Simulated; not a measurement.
Born–Oppenheimer molecular dynamics of H8SeSiSn (11 atoms, charge 0, multiplicity 1). It starts at the highest image of a converged band. Of that band: Neighbouring images differ by up to 1.7 eV, so the band resolves the path poorly. A vibrational analysis at the climbing image gives one clearly imaginary mode, 1015i cm⁻¹: a first-order saddle point.

The calculation used RKS PBE-D4/def2-SVP.

```yaml
ensemble: NVE (velocity Verlet)
time_step: 0.5 fs
steps_asked: 200
starting_velocities_drawn_for: 300 K
seed: 3465
```

First frame:

```xyz
11
Properties=species:S:1:pos:R:3
Sn -1.306 -0.691 0.092
Si 0.882 1.016 -0.908
H -1.221 -2.086 -0.915
H -2.273 -0.866 1.520
H -2.037 0.660 -0.762
H 0.938 -0.353 0.323
Se 1.038 -1.559 1.698
H 0.382 2.327 -0.356
H 0.384 0.863 -2.324
H 2.392 1.077 -0.956
H 0.821 -0.388 2.587
```

(1) What does the run give?

(2) What happens to the structure?

(3) How do temperature and energy run in time?

Results:

(1) The run went to its last step.

| Item | Value |
| --- | --- |
| steps done | 200 |
| time covered | 100 fs |
| mean temperature over the second half | 1528 K |
| spread of the potential energy over the second half | 11.7 meV per atom |
| mean potential energy of the second half above the start | -129.8 meV per atom |

The conserved energy stayed within 0.2 meV per atom of its start (net change -0.09 meV per atom), so the integration is sound. The system heated up, since it started high on the potential surface and ran downhill. A run of 0.1 ps of so small a system gives no equilibrium averages. The orbitals stay closed-shell, which can raise the energy where a bond breaks towards radicals; this wasn't checked here.

(2) The step under study would form Sn1–Se7, Si2–H6 and break Sn1–Si2, H6–Se7. These pairs go: Sn1–Se7 2.97 → 2.39 Å, Si2–H6 1.84 → 1.55 Å, Sn1–Si2 2.95 → 5.04 Å, H6–Se7 1.83 → 5.30 Å. In the last frame they stand as after the step (other bonds may differ from the relaxed reactants and products). It ends as H4SeSn + H4Si. Pairs count as bonded within 1.25 times the sum of covalent radii (0.12 Å more for H–H). The details hang on the random start.

(3) 
```csv
time (fs),T (K),potential energy less start (eV),conserved less start (meV/atom)
0.0,300,0.000,0.00
5.0,177,0.144,0.07
10.0,210,0.105,0.08
15.0,491,-0.223,-0.09
20.0,658,-0.418,-0.10
25.0,569,-0.311,0.12
30.0,1003,-0.820,-0.14
35.0,1229,-1.082,-0.12
40.0,1206,-1.054,0.09
45.0,1488,-1.383,-0.08
50.0,1465,-1.354,0.03
55.0,1528,-1.428,0.04
60.0,1633,-1.550,-0.01
65.0,1550,-1.453,0.11
70.0,1609,-1.523,0.01
75.0,1569,-1.475,0.04
80.0,1444,-1.329,0.14
85.0,1491,-1.386,-0.05
90.0,1311,-1.175,0.08
95.0,1407,-1.286,0.07
100.0,1643,-1.563,-0.09
```

Time of the run: 7.7 min on 2 threads of Arm Neoverse V1, with other jobs on the host, peak memory 0.16 GiB.
